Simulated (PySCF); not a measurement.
A GIAO shielding run with PySCF 2.14 (density fitting, scalar relativity only through the core potential, gas phase) on SMILES N#[C][In]([C]#N)[C]#N, C$_{3}$InN$_{3}$:

```
{"job": {"kind": "nmr", "xc": "PBE0", "basis": {"default": "pcSseg-1", "In": "def2-TZVP"}}, "charge": 0, "multiplicity": 1}
In    -0.004407     0.002318     0.002982
C      2.090638     0.016917    -0.001131
N      3.251128     0.019575    -0.001221
C     -1.063175     1.810061    -0.011092
N     -1.647231     2.812860    -0.016007
C     -1.031538    -1.823736     0.009793
N     -1.595414    -2.838004     0.016686
```

Hardware: 1 thread of an x86-64 server CPU, shared host. The job also computes population analyses, field gradients.

Q: How large is the calculation?

A: 60 electrons, 152 basis functions and 750 auxiliary functions.

Q: How long does it take?

A: 13 s of wall time, with 12 SCF cycles and 5 response iterations. Times on a shared host scatter by some tens of per cent.

Q: And these other runs on the same molecule and hardware: GIAO shielding at B3LYP/pcSseg-1 (def2-TZVP on In)?

A: B3LYP/pcSseg-1 (def2-TZVP on In): 152 functions, 13 s.
